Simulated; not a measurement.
Values are calculated unless marked as measured or tabulated.
Isoelectronic series with 27 electrons, each ion in its NIST ground configuration. Code: a radial shooting solver on a logarithmic mesh with Libxc functionals. Model: scalar-relativistic Kohn-Sham, r2SCAN, spin-polarised, spherical densities, finite nucleus; open shells are filled with parallel spins first (spin-orbit coupling, left out, can overturn this in heavy ions); meta-GGA in the generalised Kohn-Sham scheme; Fermi nuclear charge, rms radius of each element as measured or else 0.836 A^(1/3) + 0.57 fm. Total energies (hartree) and mean radii <r> (bohr):

| ion | configuration | E (hartree) | 3d down | 3d up |
|---|---|---|---|---|
| Lr76+ | [Ar] 3d9 | -31531.4217 | 0.1155 | 0.1154 |
| Rf77+ | [Ar] 3d9 | -32286.1107 | 0.1141 | 0.1140 |
| Db78+ | [Ar] 3d9 | -33054.4084 | 0.1127 | 0.1127 |
| Sg79+ | [Ar] 3d9 | -33836.6462 | 0.1114 | 0.1114 |
| Bh80+ | [Ar] 3d9 | -34633.1728 | 0.1101 | 0.1101 |
| Hs81+ | [Ar] 3d9 | -35444.6201 | 0.1089 | 0.1088 |
| Mt82+ | [Ar] 3d9 | -36269.8617 | 0.1076 | 0.1076 |
| Ds83+ | [Ar] 3d9 | -37110.8392 | 0.1064 | 0.1064 |

Cost: 8 timed runs behind this needed 0.14 to 0.16 s of wall time each (median 0.15 s), on one thread (processor not recorded).
